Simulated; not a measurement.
Start from `[AlH2][CH2][SiH2][GeH3]` and change one atom or group to get `[AlH2][CH2][SiH2]CCl`.

PBE0-D4/def2-TZVP geometries, multiplicity 1. Each molecule was computed in one conformer, which needn't be the lowest.

Scalar relativity is left out up to krypton.

```
                                                                                  property  `[AlH2][CH2][SiH2][GeH3]`
                                                         LUMO energy (PBE/def2-TZVPP) / eV                      -1.72
                                                         HOMO energy (PBE/def2-TZVPP) / eV                      -6.50
                                            zero-point energy (PBE0-D4/def2-TZVP) / kJ/mol                      211.2
                                                      HOMO–LUMO gap (PBE0/def2-TZVPP) / eV                       6.74
                                                       HOMO–LUMO gap (PBE/def2-TZVPP) / eV                       4.78
ideal-gas entropy at 298 K and 1 bar (rigid rotor, harmonic PBE0-D4/def2-TZVP) / J/(mol·K)                        377
```

Q: What does the change do to each property? (Best estimate.)

A: The calculation gave: 
```json
{"property": "LUMO energy (PBE/def2-TZVPP) / eV", "`[AlH2][CH2][SiH2]CCl`": "-2.28", "shift": "-0.56"}
{"property": "HOMO energy (PBE/def2-TZVPP) / eV", "`[AlH2][CH2][SiH2]CCl`": "-6.61", "shift": "-0.11"}
{"property": "zero-point energy (PBE0-D4/def2-TZVP) / kJ/mol", "`[AlH2][CH2][SiH2]CCl`": "223.6", "shift": "12.4"}
{"property": "HOMO–LUMO gap (PBE0/def2-TZVPP) / eV", "`[AlH2][CH2][SiH2]CCl`": "6.37", "shift": "-0.37"}
{"property": "HOMO–LUMO gap (PBE/def2-TZVPP) / eV", "`[AlH2][CH2][SiH2]CCl`": "4.33", "shift": "-0.45"}
{"property": "ideal-gas entropy at 298 K and 1 bar (rigid rotor, harmonic PBE0-D4/def2-TZVP) / J/(mol·K)", "`[AlH2][CH2][SiH2]CCl`": "400", "shift": "23"}
```

With PBE0 the HOMO falls by 0.23 eV and the LUMO falls by 0.60 eV, so the gap narrows by about 0.37 eV. PBE moves the HOMO by -0.11 eV and ωB97M-V by -0.31 eV. Modes under 60 cm⁻¹, often nearly free rotors, make the harmonic entropy too high.

Positive LUMOs are unbound, so they and the gaps depend on the basis.

Wall times of runs on species here (13 atoms): PBE0-D4/def2-TZVPP single point (2 runs), 4.2 to 12 s each; B97M-V/def2-TZVPP single point (2 runs), 11 to 28 s each; wB97M-V/def2-TZVPP single point (2 runs), 16 to 37 s each; PBE0-D4/def2-TZVP relaxation (2 runs), 2.1 to 2.6 min each; PBE0-D4/def2-TZVP vibrational analysis (2 runs), 3.5 to 8.9 min each. They ran on 4 threads of AMD EPYC 7571 or Arm Neoverse V2. The hosts were shared with other jobs. The program was a development build.
